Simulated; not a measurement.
Series NbX4: PBE0-D4/def2-SVP single points on relaxed structures, gas phase. Core potentials for Nb, no spin–orbit coupling. HOMO and LUMO are taken over both spins. Binding counts from free atoms in the multiplicity of their measured ground term, without zero-point energy. Names give formal oxidation states. The structures are stationary points that may keep the symmetry of their start.

(1) Estimate the order by gap (eV), lowest first.
A. Nb(vinyl)4 (C8H12Nb) (doublet)
B. NbF4 (doublet)
C. NbCl4 (doublet)
D. Nb(OEt)4 (C8H20NbO4) (doublet)
E. NbH4 (doublet)

(1) A (2.51), C (2.68), E (2.93), D (3.67), B (3.98).

In full:

```tsv
species	atoms	state	geometry	HOMO (eV)	LUMO (eV)	gap (eV)	binding per atom (eV)	point group (within 0.1 Å)
NbCl4	5	doublet	r2SCAN-D4/def2-SVP	-6.53	-3.86	2.68	3.66	D2d
NbF4	5	doublet	PBE0-D4/def2-SVP	-6.57	-2.59	3.98	4.82	D2d
NbH4	5	doublet	r2SCAN-D4/def2-TZVP	-6.26	-3.34	2.93	2.22	D2d
Nb(vinyl)4 (C8H12Nb)	21	doublet	PBE0-D4/def2-SVP	-4.86	-2.35	2.51	4.37	–
Nb(NHMe)4 (C4H16N4Nb)	25	doublet	r2SCAN-D4/def2-SVP	-4.21	-0.24	3.97	3.95	D2
Nb(OEt)4 (C8H20NbO4)	33	doublet	r2SCAN-D4/def2-SVP	-4.74	-1.07	3.67	4.27	–
```

The gap (eV) runs from 2.51 (Nb(vinyl)4) to 3.98 (NbF4).

Timing: 18 of the runs behind this (inputs of 5 to 33 atoms) needed 0.75 s to 2.9 min of wall time each (median 10 s), on 2 to 4 threads of various AMD EPYC, Arm Neoverse and Intel Xeon processors, plus one NVIDIA H100 GPU for 3 of the runs. The hosts and some GPUs were shared, and the program was a development build.
